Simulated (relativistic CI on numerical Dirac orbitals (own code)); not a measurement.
# Level scheme of Ds XXXIX

Calculated at this level of theory: Dirac-Coulomb-Breit CI, orbitals from a KLI potential per configuration, model QED (radiative potential, 1s self-energy scaled to tabulated hydrogen-like ionisation energies), unscaled Slater integrals (own radial code, finite nucleus).

Configuration list (outside the closed core [Kr] 4d10 4f14): 5s²5p⁶5d⁴, 5s²5p⁶5d³5f, 5s²5p⁵5d⁵, 5s²5p⁶5d³5g, 5s²5p⁶5d³6s, 5s²5p⁵5d⁴5f, 5s5p⁶5d⁵, 5s²5p⁶5d²5f6s, 5s²5p⁶5d³6p, 5s²5p⁵5d⁴5g, 5s5p⁶5d⁴5f, 5s²5p⁶5d²5f5g, 5s²5p⁶5d²6s6p, 5s²5p⁶5d³6d, 5s²5p⁶5d³7s, 5s²5p⁶5d²6s², 5s²5p⁶5d5f6s², 5s²5p⁶5d5g6s², 5s²5p⁵5d²5f6s², 5p⁶5d⁶, 5p⁵5d⁷, 5p⁵5d⁶5f. Double excitations out of closed p, d and f shells are left out; levels of such configurations are missing from the list, as are those of other unlisted configurations, and high levels can miss mixing partners. These lack a partner that the ground configuration has and come out too high: 5s²5p⁵5d⁴5g.

The lowest level is 5s²5p⁶5d⁴ ³P0, with 61 % of that term; Hund's rules for 5s²5p⁶5d⁴ give ⁵D with J = 0, of which the calculation keeps J, while another term leads.

```tsv
No.	Configuration	Term	J	E (eV)	%	Landé g	jj configuration (%)
1	5s²5p⁶5d⁴	³P	0	0.000	61		5d3/2^4 (99)
2	5s²5p⁶5d⁴	⁵D	1	32.198	54	1.497	5d3/2^3 5d5/2 (99)
3	5s²5p⁶5d⁴	³F	4	36.385	27	1.057	5d3/2^3 5d5/2 (99)
4	5s²5p⁶5d⁴	⁵D	2	37.499	26	1.183	5d3/2^3 5d5/2 (97)
5	5s²5p⁶5d⁴	³F	3	38.405	31	1.101	5d3/2^3 5d5/2 (98)
6	5s²5p⁶5d⁴	⁵D	2	67.372	59	1.335	5d3/2^2 5d5/2^2 (98)
7	5s²5p⁶5d⁴	⁵D	0	67.610	67		5d3/2^2 5d5/2^2 (98)
8	5s²5p⁶5d⁴	³H	4	68.600	40	1.139	5d3/2^2 5d5/2^2 (99)
9	5s²5p⁶5d⁴	⁵D	3	69.031	48	1.195	5d3/2^2 5d5/2^2 (97)
10	5s²5p⁶5d⁴	³H	5	70.385	65	1.086	5d3/2^2 5d5/2^2 (99)
11	5s²5p⁶5d⁴	¹I	6	71.541	56	1.069	5d3/2^2 5d5/2^2 (99)
12	5s²5p⁶5d⁴	³D	1	72.166	45	1.041	5d3/2^2 5d5/2^2 (98)
13	5s²5p⁶5d⁴	³F	3	72.984	45	1.052	5d3/2^2 5d5/2^2 (98)
14	5s²5p⁶5d⁴	³G	4	73.527	51	1.035	5d3/2^2 5d5/2^2 (99)
15	5s²5p⁶5d⁴	³F	2	74.040	34	1.069	5d3/2^2 5d5/2^2 (98)
16	5s²5p⁶5d⁴	³F	2	78.645	52	0.980	5d3/2^2 5d5/2^2 (98)
17	5s²5p⁶5d⁴	³F	4	79.812	64	1.178	5d3/2^2 5d5/2^2 (98)
18	5s²5p⁶5d⁴	¹D	2	84.378	50	1.076	5d3/2^2 5d5/2^2 (97)
19	5s²5p⁶5d⁴	¹S	0	90.493	54		5d3/2^2 5d5/2^2 (95)
20	5s²5p⁶5d⁴	⁵D	4	104.095	42	1.184	5d3/2 5d5/2^3 (98)
21	5s²5p⁶5d⁴	³F	3	104.478	39	1.235	5d3/2 5d5/2^3 (98)
22	5s²5p⁶5d⁴	³D	1	106.334	45	1.048	5d3/2 5d5/2^3 (98)
23	5s²5p⁶5d⁴	³G	5	106.717	65	1.139	5d3/2 5d5/2^3 (99)
24	5s²5p⁶5d⁴	³H	6	106.951	56	1.089	5d3/2 5d5/2^3 (99)
25	5s²5p⁶5d⁴	³F	2	109.545	45	1.054	5d3/2 5d5/2^3 (98)
26	5s²5p⁶5d⁴	³D	3	110.147	35	1.083	5d3/2 5d5/2^3 (99)
27	5s²5p⁶5d⁴	¹S	0	112.472	67		5d3/2 5d5/2^3 (94)
28	5s²5p⁶5d⁴	³P	1	115.019	86	1.401	5d3/2 5d5/2^3 (99)
29	5s²5p⁶5d⁴	³F	3	115.138	63	1.062	5d3/2 5d5/2^3 (99)
30	5s²5p⁶5d⁴	¹G	4	115.517	61	1.054	5d3/2 5d5/2^3 (98)
31	5s²5p⁶5d⁴	¹D	2	116.477	52	1.127	5d3/2 5d5/2^3 (96)
32	5s²5p⁶5d⁴	³F	4	143.370	45	1.176	5d5/2^4 (99)
33	5s²5p⁶5d⁴	¹D	2	146.496	29	1.144	5d5/2^4 (98)
34	5s²5p⁶5d⁴	³P	0	155.188	57		5d5/2^4 (97)
35	5p⁵5d⁵(2D)	³F°	4	195.260	28	1.315	5p3/2^3 5d5/2 (95)
36	5p⁵5d⁵(2D)	³P°	2	197.611	23	1.248	5p3/2^3 5d5/2 (97)
37	5p⁵5d⁵(2D)	³D°	3	201.813	29	1.290	5p3/2^3 5d5/2 (96)
38	5p⁵5d⁵(2F)	³D°	1	207.581	31	0.884	5p3/2^3 5d5/2 (77)
39	5p⁵5d⁵(6S)	⁷P°	4	225.764	35	1.369	5p3/2^3 5d3/2^3 5d5/2^2 (93)
40	5s²5p⁵5d⁵	⁵P°	3	228.868	21	1.330	5p3/2^3 5d3/2^3 5d5/2^2 (96)
41	5p⁵5d⁵(4D)	⁵F°	5	229.215	33	1.261	5p3/2^3 5d3/2^3 5d5/2^2 (97)
42	5p⁵5d⁵(4D)	⁵P°	2	229.302	20	1.244	5p3/2^3 5d3/2^3 5d5/2^2 (92)
43	5p⁵5d⁵(2G)	³H°	6	229.901	38	1.189	5p3/2^3 5d3/2^3 5d5/2^2 (97)
44	5p⁵5d⁵(4D)	⁵P°	1	230.482	32	1.540	5p3/2^3 5d3/2^3 5d5/2^2 (97)
45	5p⁵5d⁵(4P)	⁵D°	3	230.654	25	1.258	5p3/2^3 5d3/2^3 5d5/2^2 (92)
```

Energies count from the lowest computed level; ° marks odd parity. Percentages are summed over parent terms; the parents shown are those of the largest component, closed shells are left out there. Filled j subshells are mostly left out of the jj labels.

The mean weight of the leading LS term, summed over parents, in these 45 levels is 45 %, and that of the leading jj configuration (from the same eigenvectors) 97 %, so jj coupling describes them better and the LS labels are nominal.

At this charge energies of transitions that change n are usually good to better than 1 %, and those within a shell (Δn = 0) to a few per cent. Terms inside the open d or f shell come out 10 to 20 % too wide with unscaled integrals.

LS names give the leading component of a level, which can be under half, so a name can repeat, a term be missing and a line seem to break the LS rules.

Run time: the calculation behind this took 11 s on one thread of Intel Xeon 6975P-C (Granite Rapids). The host was shared with other jobs, which can slow a run.
